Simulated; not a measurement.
Species: Ts. Configuration: [Rn] 5f14 6d10 7s1 7p5 7d1 (a chosen configuration; the ground configuration is not known). Calculated with a radial shooting solver on a logarithmic mesh with Libxc functionals: Dirac Kohn-Sham, exchange-only LDA, spin-unpolarised, spherical densities, point nucleus; open shells are shared between the two j in proportion to 2j + 1.

X-ray form factor f0, the Fourier transform of the density (f0(0) = 117):

sin(theta)/lambda (1/angstrom),f0 (electrons)
0.05,114.711
0.1,110.458
0.15,105.234
0.2,99.772
0.25,94.459
0.3,89.422
0.4,80.292
0.5,72.437
0.6,65.750
0.8,55.149
1,47.230
1.25,39.964
1.5,34.649
2,26.866

Time and hardware: the run behind this needed 0.34 s on one thread (processor not recorded).
